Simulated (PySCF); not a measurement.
**Simulated absorption spectrum**

C5H5ClO2.
SMILES: `O=CO[C@H]1C=C(Cl)C1`

Level of theory: PySCF 2.14.0, density-fitted response routines, TDDFT CAM-B3LYP/def2-SVPD, vertical, gas phase, core orbitals frozen in the response. One conformer (not necessarily the lowest) at the GFN2-xTB geometry, without solvent, vibrations or thermal averaging. Torsions of this conformer, `[O:1]=[CH:2][O:3][C@H:4]1[CH:5]=[C:6]([Cl:7])[CH2:8]1`: O1–C2–O3–C4 0°, C2–O3–C4–C5 132°.

Computed states:

```json
{"state": "S1", "E (eV)": "5.94", "f": "0.0038"}
{"state": "S2", "E (eV)": "6.64", "f": "0.306"}
{"state": "S3", "E (eV)": "7.26", "f": "0.0052"}
{"state": "S4", "E (eV)": "7.27", "f": "0.0035"}
{"state": "S5", "E (eV)": "7.35", "f": "0.0011"}
{"state": "S6", "E (eV)": "7.51", "f": "0.0072"}
{"state": "S7", "E (eV)": "7.62", "f": "0.020"}
```

Each state is given a Gaussian of 0.4 eV full width at half maximum, with ε(max) = 2.175×10⁸ f / Δν̃ (Δν̃ the width in cm⁻¹). The cross-section is σ = 3.8235×10⁻²¹ ε cm², given in Mb (10⁻¹⁸ cm²). The width is an assumption, not a result. The curve ends short of the highest state used, and states not computed would add to its high-energy end.

Question: What does the envelope look like, and where are its maxima?

Answer: 
| E (eV) | σ (Mb) |
| --- | --- |
| 5.34 | 0.00 |
| 5.38 | 0.00 |
| 5.42 | 0.01 |
| 5.46 | 0.02 |
| 5.50 | 0.03 |
| 5.54 | 0.06 |
| 5.58 | 0.10 |
| 5.61 | 0.15 |
| 5.65 | 0.23 |
| 5.69 | 0.33 |
| 5.73 | 0.46 |
| 5.77 | 0.59 |
| 5.81 | 0.73 |
| 5.85 | 0.85 |
| 5.89 | 0.95 |
| 5.93 | 1.00 |
| 5.97 | 1.01 |
| 6.00 | 1.00 |
| 6.04 | 1.00 |
| 6.08 | 1.08 |
| 6.12 | 1.36 |
| 6.16 | 2.00 |
| 6.20 | 3.27 |
| 6.24 | 5.48 |
| 6.28 | 9.00 |
| 6.32 | 14.19 |
| 6.36 | 21.29 |
| 6.39 | 27.88 |
| 6.43 | 38.07 |
| 6.47 | 49.21 |
| 6.51 | 60.18 |
| 6.55 | 69.64 |
| 6.59 | 76.24 |
| 6.63 | 78.96 |
| 6.67 | 77.37 |
| 6.71 | 71.73 |
| 6.75 | 62.92 |
| 6.78 | 55.00 |
| 6.82 | 43.82 |
| 6.86 | 33.07 |
| 6.90 | 23.70 |
| 6.94 | 16.20 |
| 6.98 | 10.68 |
| 7.02 | 6.97 |

Maxima: 208 nm (5.96 eV), ε about 260, made up of S1 (97%) (hardly more than a shoulder); 187 nm (6.63 eV), ε about 21000, made up of S2 (100%) (ε in L mol⁻¹ cm⁻¹; maxima over ε = 5, shares over 10%).

Question: On this curve, what absorbance would a 10⁻⁴ mol/L sample give at 193 nm over a 1 cm path?

Answer: 193 nm is 6.424 eV, where ε is about 9500 L mol⁻¹ cm⁻¹, so A = ε c l ≈ 0.95 (Beer–Lambert, with the gas-phase spectrum and the assumed width).

Question: Coming from long wavelengths, where does ε first pass 100 L mol⁻¹ cm⁻¹?

Answer: At about 217 nm (5.71 eV), 0.23 eV below S1.

Question: What would ε be at 6.63 eV, the highest of these maxima, with half the width (0.2 eV)?

Answer: About 41200 L mol⁻¹ cm⁻¹ against 20700, a factor of about 2.00; a lone state at its own centre would give exactly 2.

Timing: the TDDFT CAM-B3LYP/def2-SVPD run behind this (13 atoms in its input) needed 80 s of wall time on one thread (processor not recorded).
